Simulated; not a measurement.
Total energies of InMe2(PH2) (C2H8InP) from the program at PBE-D4/def2-TZVP, gas phase (1 Eh = 27.2114 eV = 2625.5 kJ/mol). The reference geometry is relaxed at PBE0-D4/def2-SVP.

| atom | x (Å) | y (Å) | z (Å) |
| --- | --- | --- | --- |
| In1 | -0.1290 | 0.0277 | -0.1057 |
| C2 | 0.4355 | 1.7672 | 1.0617 |
| H3 | 0.0266 | 1.6866 | 2.0802 |
| H4 | 0.0101 | 2.6725 | 0.6012 |
| H5 | 1.5274 | 1.8804 | 1.1211 |
| C6 | 1.2970 | -1.1871 | -1.1989 |
| H7 | 0.8086 | -2.0322 | -1.7033 |
| H8 | 2.0629 | -1.5755 | -0.5099 |
| H9 | 1.8078 | -0.5691 | -1.9540 |
| P10 | -2.5890 | -0.5024 | -0.3173 |
| H11 | -2.3946 | -1.9077 | -0.1398 |
| H12 | -2.8632 | -0.2604 | 1.0648 |

```csv
state,geometry,energy (Eh)
charge 0 singlet,reference,-612.28139
charge 1 doublet,reference,-611.97653
free In atom (doublet),–,-190.11735
free C atom (triplet),–,-37.79597
free H atom (doublet),–,-0.49962
free P atom (quartet),–,-341.10299
```

In the def2 sets In takes a core potential; there is no spin–orbit coupling.

**Question.** Work out the vertical ionisation energy to the doublet.

**Answer.** E(charge 1 doublet) − E(charge 0 singlet) = -611.97653 − (-612.28139) = 0.30486 Eh = 8.30 eV. For comparison, −ε of the highest occupied level is 5.59 eV at this level, 2.71 eV less.

**Question.** What is the binding energy per atom against free atoms?

**Answer.** Atoms: 1 × (-190.11735) + 2 × (-37.79597) + 8 × (-0.49962) + 1 × (-341.10299) = -610.80924 Eh. Binding: -610.80924 − (-612.28139) = 1.47215 Eh = 40.06 eV, or 3.34 eV for each of 12 atoms (no zero-point energy, no counterpoise term).

Run times: of two timed runs behind this (PBE-D4/def2-TZVP single point; inputs of 12 atoms), the shorter needed 4.3 s of wall time and the longer 6.5 s, on 4 threads of Intel Xeon at 2.5 GHz. Launch command: `dft run in.yaml --threads 4 --pin off --events-out ev --progress --plain --max-ram 3916MiB`. The hosts were shared, and the program was a development build.
